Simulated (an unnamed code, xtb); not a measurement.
Two structures of C2H4AlBeF

Structure a is a singlet given by its coordinates and structure b is a singlet given by its coordinates. Both are isolated molecules in the gas phase, relaxed with PBE-D3(BJ)/def2-SVP.

a (Å):

```yaml
atoms:
  - { symbol: C, position_ang: [-1.3651, -1.3509, -2.6787] }
  - { symbol: C, position_ang: [-1.1630, 0.0031, -2.5621] }
  - { symbol: Al, position_ang: [-2.1055, 0.3143, -0.9379] }
  - { symbol: Be, position_ang: [-2.2725, -2.2659, -1.5119] }
  - { symbol: F, position_ang: [-2.4751, 1.5944, 0.0758] }
  - { symbol: H, position_ang: [-2.7787, -3.4434, -1.0791] }
  - { symbol: H, position_ang: [-0.9163, -1.8521, -3.5676] }
  - { symbol: H, position_ang: [-0.5914, 0.6107, -3.2866] }
  - { symbol: H, position_ang: [-2.7190, -1.1216, -0.4146] }
```

Close contacts (Å): C1–C2 1.37, C1–Al3 2.52, C1–Be4 1.74, C2–Al3 1.90, Al3–Be4 2.65, Al3–F5 1.67, C1–H7 1.11, C2–H8 1.10, Al3–H9 1.65, Be4–H6 1.35, Be4–H9 1.65.

b (Å):

```xyz
9

C    -0.2345   -0.0309   -0.9266
C     0.6406   -0.9080   -1.0561
Al   -1.4397    1.3659   -0.0629
Be    0.5155   -0.2620    0.8504
F    -0.4428    0.8271    1.4561
H     1.3759   -1.6763   -1.2783
H     1.4565   -0.9923    1.4852
H    -1.0068    2.8511   -0.4396
H    -2.9341    0.8457    0.1141
```

Close contacts (Å): C1–C2 1.25, C1–Al3 2.04, C1–Be4 1.94, C2–Be4 2.02, Al3–F5 1.90, Be4–F5 1.57, C2–H6 1.09, Al3–H8 1.59, Al3–H9 1.59, Be4–H7 1.35.

**Question.** Estimate which is lower in electronic energy at CCSD(T)/def2-SVP + ΔMP2/def2-TZVPP, and by roughly how much.

**Answer.** Too close to call at this level: CCSD(T)/def2-SVP + ΔMP2/def2-TZVPP gives E(b) − E(a) = −0.50 kcal/mol.

Level by level:

```tsv
level	geometry	E(b) − E(a) (kcal/mol)	departure from the last row (kcal/mol)	job, with rough time for the two
PBE-D3(BJ)/def2-SVP	PBE-D3(BJ)/def2-SVP	+2.83	+3.34	optimisation, 44 s
HF/def2-SVP	PBE-D3(BJ)/def2-SVP	−3.39	−2.89	part of the CCSD(T) run
MP2/def2-SVP	PBE-D3(BJ)/def2-SVP	−4.35	−3.85	part of the CCSD(T) run
CCSD(T)/def2-SVP	PBE-D3(BJ)/def2-SVP	−3.59	−3.09	single point
CCSD(T)/def2-SVP + ΔMP2/def2-TZVPP	PBE-D3(BJ)/def2-SVP	−0.50		single point, 28 s
```

The largest departure from CCSD(T)/def2-SVP + ΔMP2/def2-TZVPP is that of MP2/def2-SVP, 3.85 kcal/mol. Levels run at GFN2-xTB geometries aren't shown. The last row adds to CCSD(T) the change of the MP2 difference between the two basis sets, here +3.09 kcal/mol, a large step that makes the value less sure.

With harmonic frequencies from PBE-D3(BJ)/def2-SVP (ideal gas, rigid rotor, one conformer each, 298.15 K, 1 atm): on the last row, ΔE + ΔZPE = −3.45 kcal/mol. A mode under 50 cm⁻¹ makes harmonic enthalpies and free energies unreliable, so none is given.

The correlated steps freeze 8 core orbitals; the last core shell of Be is correlated, in a basis made for valence electrons. Programs: unnamed code; the last row on 1 thread of Arm Neoverse V1 on a shared host.

Hardware: 14 timed runs behind this (inputs of 9 atoms), on one thread of Arm Neoverse V1. The machines were shared, and the unnamed code was a development build.
